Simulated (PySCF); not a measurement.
Ranking problems on computed properties.

Each SMILES stands for a single optimised conformer of the isolated species, non-relativistic unless stated; the electronic structure was computed with PySCF and density fitting.

Dipoles, sizes and rotational constants follow the conformer. The torsions of the flexible species, by atom-mapped SMILES:
- `[CH:1]#[C:2][CH2:3][C@@H:4]([CH3:5])[CH2:6][CH:7]([CH3:8])[CH3:9]`: C2–C3–C4–C5 -66°, C3–C4–C6–C7 58°, C4–C6–C7–C8 180°
- `[CH3:1][P:2]([SiH3:3])[CH2:4][CH2:5][C:6]([F:7])([F:8])[F:9]`: C1–P2–C4–C5 78°, P2–C4–C5–C6 178°, C4–C5–C6–F7 -60°
- `[CH2:1]=[C:2]=[CH:3][CH2:4][Cl:5]`: C2–C3–C4–Cl5 -109°
- `[CH3:1]/[CH:2]=[CH:3]\[CH:4]=[CH:5]\[C:6]#[C:7][CH2:8][Cl:9]`: C2–C3–C4–C5 180°
- `[CH2:1]=[C:2]([CH3:3])[C:4](=[CH2:5])[C:6]([CH3:7])([CH3:8])[CH3:9]`: C1–C2–C4–C5 99°, C2–C4–C6–C7 -174°
- `[CH3:1][C:2]#[C:3][P@@:4](=[NH:5])([NH:6][CH3:7])[CH:8]1[CH2:9][CH2:10]1`: C3–P4–N6–C7 -96°, C3–P4–C8–C9 -31°
- `[CH2:1]=[C:2]([CH3:3])/[C:4]([CH3:5])=[C:6](\[CH3:7])[CH2:8][CH3:9]`: C1–C2–C4–C5 -106°, C4–C6–C8–C9 92°
- `[CH3:1][CH2:2][C:3]#[C:4][CH2:5][C:6]([CH3:7])([CH3:8])[CH3:9]`: C4–C5–C6–C7 60°

The conformers of `C1C[C@H]2CCC[C@@H](C1)C2` aren't listed.

Question: Rank by smallest rotational constant, highest first (GFN2-xTB).
A. `C#CC[C@@H](C)CC(C)C`
B. `C[n+]1cccc2ccccc21`
C. `CP([SiH3])CCC(F)(F)F`
D. `CC#C[P@@](=N)(NC)C1CC1`
E. `C=C=CCCl`
F. `C=C(C)C(=C)C(C)(C)C`
G. `C/C=C\C=C\C#CCCl`

Answer: E (1.608 GHz), F (1.165 GHz), A (0.871 GHz), B (0.731 GHz), D (0.665 GHz), C (0.439 GHz), G (0.314 GHz).

By how much do the two ends of that ranking differ?

By 1.294 GHz, between `C=C=CCCl` and `C/C=C\C=C\C#CCCl`.

Question: Rank by HOMO–LUMO gap, highest first (PBE0/pcSseg-1 at GFN2-xTB geometries).
A. `[C@H]12CCC[C@@H](CCC2)C1`
B. `C=C=CCCl`
C. `C[n+]1cccc2ccccc21`
D. `C=C(C)C(=C)C(C)(C)C`
E. `C(/C(=C(\C)C(=C)C)C)C`
F. `C(C#CCC(C)(C)C)C`
G. `C#CC[C@@H](C)CC(C)C`

Answer: A (9.08 eV), G (8.74 eV), F (8.29 eV), B (7.41 eV), D (7.24 eV), E (6.92 eV), C (4.71 eV).

Question: Rank by dipole moment, highest first (PBE0/pcSseg-1 at GFN2-xTB geometries).
A. `CC#C[P@@](=N)(NC)C1CC1`
B. `CP([SiH3])CCC(F)(F)F`
C. `C=C(C)C(=C)C(C)(C)C`
D. `C#CC[C@@H](C)CC(C)C`

Answer: A (4.05 D), B (2.14 D), D (0.62 D), C (0.46 D).

Question: Rank by HOMO energy, highest first (PBE0/pcSseg-1 at GFN2-xTB geometries).
A. `C=C(C)/C(C)=C(\C)CC`
B. `C/C=C\C=C\C#CCCl`
C. `CCC#CCC(C)(C)C`
D. `C1([P@@](NC)(=N)C#CC)CC1`

Answer: D (-6.18 eV), B (-6.33 eV), A (-6.44 eV), C (-7.10 eV).

By how much do the two ends of that ranking differ?

By 0.92 eV, between `CC#C[P@@](=N)(NC)C1CC1` and `CCC#CCC(C)(C)C`.

Time and hardware: 10 timed runs behind this (PBE0/pcSseg-1 NMR shielding; inputs of 10 to 25 atoms) took 6.3 s to 1.7 min of wall time each (median 56 s), on one thread of Arm Neoverse N1 or Arm Neoverse V1 (where recorded). Some hosts were shared, so the times are rough.
